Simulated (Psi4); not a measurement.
rubidium atom (Rb), doublet (core potentials on Rb).

Psi4 was given this input:
```
memory 2 GB

molecule {
0 2
Rb    0.00000000    0.00000000    0.00000000
}

set {
  basis def2-svpd
  reference uks
}

energy('cam-b3lyp')
print_variables()
```

Q: Predict the <S^2> from CAM-B3LYP/def2-SVPD in Psi4 1.11.

A: 0.750

Q: Predict the number of basis functions from CAM-B3LYP/def2-SVPD.

A: 27

The <S^2> belongs to the state on which the SCF converged, which isn't shown to be the lowest. The number of basis functions depends only on the atom and the basis set.
